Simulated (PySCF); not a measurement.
## Hs⁹⁶⁺ (hassium, charge +96) across methods

[Ne] 3s2, closed-shell 1S. All numbers are calculated (PySCF 2.14, scalar relativity by spin-free X2C-1e, in an uncontracted even-tempered set (16 s from 42 bohr⁻², ratio 2.5; 13 p from 55 bohr⁻², ratio 2.5; 4 d from 200 bohr⁻², ratio 2.7; 4 f from 290 bohr⁻², ratio 2.7)).

| method | E (hartree) | mean ε 2s (eV) | mean ε 2p (eV) | mean ε 3s (eV) | Σ⟨r²⟩ (bohr²) | ⟨S²⟩ |
| --- | --- | --- | --- | --- | --- | --- |
| PBEsol | -28004.18 | -44962.7 | -37451.5 | -18154.3 | 0.04409 | 0.000 |
| PBE | -28014.16 | -44979.1 | -37457.3 | -18159.1 | 0.04408 | 0.000 |
| PBE0 | -28012.03 | -45080.1 | -37527.8 | -18179.5 | 0.04408 | 0.000 |
| TPSS | -28012.96 | -44996.0 | -37465.4 | -18158.5 | 0.04408 | 0.000 |
| UHF | -28005.18434 | -45381.5 | -37737.4 | -18239.3 | 0.04410 | 0.000 |
| r2SCAN | -28011.28 | -45036.1 | -37491.8 | -18159.1 | 0.04409 | 0.000 |

Question: Estimate the same row for LDA.

Answer: E (hartree) = -27989.58; mean ε 2s (eV) = -44939.4; mean ε 2p (eV) = -37446.7; mean ε 3s (eV) = -18150.4; Σ⟨r²⟩ (bohr²) = 0.04411; ⟨S²⟩ = 0.000.

Spin-orbit coupling, which splits the p, d and f shells strongly at this Z, is absent.
